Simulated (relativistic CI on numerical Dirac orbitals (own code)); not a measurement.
**Cm⁵⁴⁺: q coefficients and field-shift factors**

Calculated at this level of theory: Dirac-Coulomb-Breit CI, orbitals from a KLI potential per configuration, derivatives by finite differences, unscaled Slater integrals, QED left out (own radial code, finite nucleus).

Configurations in the expansion (outside the closed core [Ar] 3d10): 4s²4p⁶4d⁶, 4s²4p⁶4d⁵4f, 4s²4p⁴4d⁸, 4s4p⁶4d⁷, 4p⁶4d⁸, 4s²4p⁶4d⁵5s, 4s²4p⁶4d⁴5s², 4s4p⁶4d⁶5s. Levels of other configurations are missing.

With x = (α/α₀)² − 1 an excitation energy changes as ω = ω₀ + qx; K = 2q/ω₀ is the relative enhancement. Terms are leading LS components, so labels can repeat. The field-shift factor is F = δν/δ⟨r²⟩ for the transition from the lowest level.

Lowest level 4s²4p⁶4d⁶ ³F4.

```csv
Level,ω₀ (cm⁻¹),q (cm⁻¹),F (GHz/fm²)
4s²4p⁶4d⁶ ³P2,34026,4396,-2.79
4s²4p⁶4d⁶ ³P0,122070,16910,2.53
4s²4p⁶4d⁶ ⁵D3,533071,592900,55.4
4s²4p⁶4d⁶ ⁵D4,538479,585500,56.2
4s²4p⁶4d⁶ ⁵D1,553862,594400,55.2
4s²4p⁶4d⁶ ³G5,580471,583700,56.8
4s²4p⁶4d⁶ ³H6,584477,581600,58.1
4s²4p⁶4d⁶ ³F2,607113,589500,52.6
4s²4p⁶4d⁶ ³D3,617013,589600,56
4s²4p⁶4d⁶ ³P0,653171,586500,55
4s²4p⁶4d⁶ ³P1,680124,596000,56.3
4s²4p⁶4d⁶ ¹G4,684185,592600,58.5
4s²4p⁶4d⁶ ¹D2,686927,600500,57.3
4s²4p⁶4d⁶ ³F3,689471,589400,57
4s²4p⁶4d⁶ ⁵D2,1090483,1.182e+06,109
4s²4p⁶4d⁶ ⁵D0,1101360,1.179e+06,112
4s²4p⁶4d⁶ ³H4,1122497,1.175e+06,111
4s²4p⁶4d⁶ ⁵D3,1133059,1.175e+06,110
4s²4p⁶4d⁶ ³H5,1146845,1.175e+06,113
4s²4p⁶4d⁶ ¹I6,1166595,1.171e+06,115
4s²4p⁶4d⁶ ³F3,1175091,1.18e+06,112
4s²4p⁶4d⁶ ³D1,1177171,1.174e+06,109
4s²4p⁶4d⁶ ¹G4,1194885,1.172e+06,113
```

At this charge energies of transitions that change n are usually good to better than 1 %, and those within a shell (Δn = 0) to a few per cent.

Question: Which transition from the lowest level has the largest |K|?

Answer: 4s²4p⁶4d⁶ ⁵D3 at 533071 cm⁻¹, K = 2.22.
